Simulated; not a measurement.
**Nudged elastic band run: KB₉N₉**

The input (input.yaml):

```yaml
crystal:
  lattice:
    - [7.53, 0.0, 0.0]
    - [-3.765, 6.521171, 0.0]
    - [0.0, 0.0, 12.0]
  atoms:
    - { symbol: B, position: [0.00089868, 0.00167422, 0.08147315] }
    - { symbol: "N", position: [0.2231926, 0.11291408, 0.08140138] }
    - { symbol: B, position: [0.00118847, 0.3351664, 0.08124865] }
    - { symbol: "N", position: [0.22320477, 0.44627538, 0.08104703] }
    - { symbol: B, position: [0.00102444, 0.66870557, 0.08124626] }
    - { symbol: "N", position: [0.22318738, 0.77960434, 0.08111304] }
    - { symbol: B, position: [0.33374482, 0.00147831, 0.08128215] }
    - { symbol: "N", position: [0.55658572, 0.11304272, 0.0825336] }
    - { symbol: B, position: [0.3341092, 0.33517094, 0.08125147] }
    - { symbol: "N", position: [0.55654509, 0.44626401, 0.08114074] }
    - { symbol: B, position: [0.33427819, 0.66841855, 0.08121964] }
    - { symbol: "N", position: [0.55655307, 0.77960596, 0.08112839] }
    - { symbol: B, position: [0.66787373, 0.00148379, 0.08130751] }
    - { symbol: "N", position: [0.88985623, 0.11291353, 0.08139584] }
    - { symbol: B, position: [0.66790013, 0.33565166, 0.08054682] }
    - { symbol: "N", position: [0.88985715, 0.44626687, 0.08111361] }
    - { symbol: B, position: [0.66781758, 0.66871178, 0.08125908] }
    - { symbol: "N", position: [0.8898712, 0.77960912, 0.08124289] }
    - { symbol: K, position: [0.59165465, 0.18938998, 0.35704814], spin: 0.06 }
magnetization:
  spin_polarized: true
basis:
  ecutwfc: 420.0
kpoints:
  mp_grid: { grid: [2, 2, 1] }
hamiltonian:
  xc: lda
scf:
  occupations: { method: fermi_dirac, width: 0.02 }
  lower_state_search: "off"
neb:
  images: 3
  f_tol: 0.05
  initial_path: linear
  max_iterations: 80
  final_atoms:
    - { symbol: B, position: [0.00120706, 0.00148379, 0.08130751] }
    - { symbol: "N", position: [0.22318956, 0.11291353, 0.08139584] }
    - { symbol: B, position: [0.00123346, 0.33565166, 0.08054682] }
    - { symbol: "N", position: [0.22319048, 0.44626687, 0.08111361] }
    - { symbol: B, position: [0.00115091, 0.66871178, 0.08125908] }
    - { symbol: "N", position: [0.22320453, 0.77960912, 0.08124289] }
    - { symbol: B, position: [0.33423201, 0.00167422, 0.08147315] }
    - { symbol: "N", position: [0.55652593, 0.11291408, 0.08140138] }
    - { symbol: B, position: [0.3345218, 0.3351664, 0.08124865] }
    - { symbol: "N", position: [0.5565381, 0.44627538, 0.08104703] }
    - { symbol: B, position: [0.33435777, 0.66870557, 0.08124626] }
    - { symbol: "N", position: [0.55652071, 0.77960434, 0.08111304] }
    - { symbol: B, position: [0.66707815, 0.00147831, 0.08128215] }
    - { symbol: "N", position: [0.88991905, 0.11304272, 0.0825336] }
    - { symbol: B, position: [0.66744253, 0.33517094, 0.08125147] }
    - { symbol: "N", position: [0.88987842, 0.44626401, 0.08114074] }
    - { symbol: B, position: [0.66761152, 0.66841855, 0.08121964] }
    - { symbol: "N", position: [0.8898864, 0.77960596, 0.08112839] }
    - { symbol: K, position: [0.92498798, 0.18938998, 0.35704814] }
  order_check: true
```

Command:

```bash
$ dft run input.yaml --threads 2 --pin off --max-ram 5120MiB --backend cpu --events-out ev --progress --plain --runs-dir out
```

Output, in part (warnings, iteration lines):

```
NEB end point (image 0): max|allowed force component| = 1.115e-2 eV/Å (the criterion of neb.relax_end_points is 1.000e-2)
NEB end point (image 4): max|allowed force component| = 1.115e-2 eV/Å (the criterion of neb.relax_end_points is 1.000e-2)
NEB iter   1: max|band force component| = 7.383e-2 eV/Å  barrier→ = -0.0007 eV  barrier← = -0.0007 eV  CI = image 1  Δτ_max = 0.0233 Å  (65 SCF iters)
NEB iter   2: max|band force component| = 3.660e-2 eV/Å  barrier→ = -0.0010 eV  barrier← = -0.0010 eV  CI = image 1  CI's point: of a kind that is not told: the force calls were inconclusive, a negative curvature could not be distinguished from the path's own, the only one lies far off the path, or fixed occupations may fill a level only in part  Δτ_max = 0.0000 Å  (301 SCF iters)
```

The run converged. The highest image is an end point: on this band no image between the ends rises above it. Inner images lie up to 0.002 eV below the lower end, so the ends aren't the lowest states on this path. Limits of this set-up: slab without dipole correction.

Final band:

```json
{"image": "0", "path coordinate (Å)": "0.00", "energy (eV)": "0.000"}
{"image": "1", "path coordinate (Å)": "0.59", "energy (eV)": "-0.001"}
{"image": "2", "path coordinate (Å)": "1.21", "energy (eV)": "-0.002"}
{"image": "3", "path coordinate (Å)": "1.82", "energy (eV)": "-0.001"}
{"image": "4", "path coordinate (Å)": "2.44", "energy (eV)": "0.000"}
```

Time of the run: 6.2 min on 2 threads of Arm Neoverse V1 (shared host), peak memory 1.8 GiB.
